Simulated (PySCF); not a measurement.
This PySCF input asks for the NMR shieldings of SMILES [CH2]([GeH2][NH2])[SeH], CH7GeNSe; the geometry comes from GFN2-xTB.

```python
import basis_set_exchange as bse
import numpy as np
from pyscf import gto, dft
from pyscf.prop import nmr

atoms = """
N    -1.557031    1.070340    0.575619
Ge   -0.811716   -0.221583   -0.436724
C     0.959474   -0.913025    0.189294
Se    2.384627    0.437722    0.159741
H    -1.071166    1.956668    0.608173
H    -1.806150    0.816814    1.522055
H    -1.789337   -1.361790   -0.449197
H    -0.664032    0.372463   -1.806460
H     1.299146   -1.759112   -0.406208
H     0.899558   -1.238440    1.229237
H     2.162053    0.842615   -1.211494
"""
names = dict.fromkeys(["N", "Ge", "C", "Se", "H"], "pcSseg-1")
basis = {el: gto.basis.parse(bse.get_basis(n, elements=[el], fmt="nwchem")) for el, n in names.items()}
mol = gto.M(atom=atoms, basis=basis, charge=0, verbose=0)
mf = dft.RKS(mol, xc="PBE0")
mf.grids.level = 2
mf.grids.alignment = dft.numint.BLKSIZE   # the property module wants whole blocks of grid points
mf.conv_tol = 1e-9
mf.kernel()

calc = nmr.RKS(mf)   # GIAO
C = mf.mo_coeff
Co = C[:, mf.mo_occ > 0]
resp = mf.gen_response(singlet=True, hermi=2)
def vind(x):   # induced exchange potential for any number of trial vectors
    d = np.einsum("pi,xij,qj->xpq", C, 2 * x.reshape(-1, C.shape[1], Co.shape[1]), Co, optimize=True)
    return np.einsum("xpq,pi,qj->xij", resp(d - d.transpose(0, 2, 1)), C, Co, optimize=True).ravel()
mo1, _ = nmr.rhf.solve_mo1(calc, with_cphf=vind)
sigma = calc.kernel(mo1)
for i, s in enumerate(sigma):   # ppm
    print("%2d %-2s %9.2f" % (i, mol.atom_pure_symbol(i), np.trace(s) / 3))
```

Task: Give the expected output.

Result: 
```
 0 N     269.19
 1 Ge   1380.60
 2 C     173.85
 3 Se   1905.31
 4 H      30.97
 5 H      32.00
 6 H      26.92
 7 H      27.54
 8 H      29.56
 9 H      30.61
10 H      30.32
```

These numbers come from an equivalent density-fitted implementation of the same equations, which agrees with the script to about 0.01 ppm for H and up to a few tenths of a ppm for heavy atoms, so last digits may differ.

Relativistic effects, spin–orbit coupling among them, are left out; they matter for Ge, Se and for the light atoms bonded to it.

Size and cost of the density-fitted run: 151 basis functions, 42 s wall time on 1 thread of an Arm Neoverse N1, shared host; peak memory 0.8 GiB.
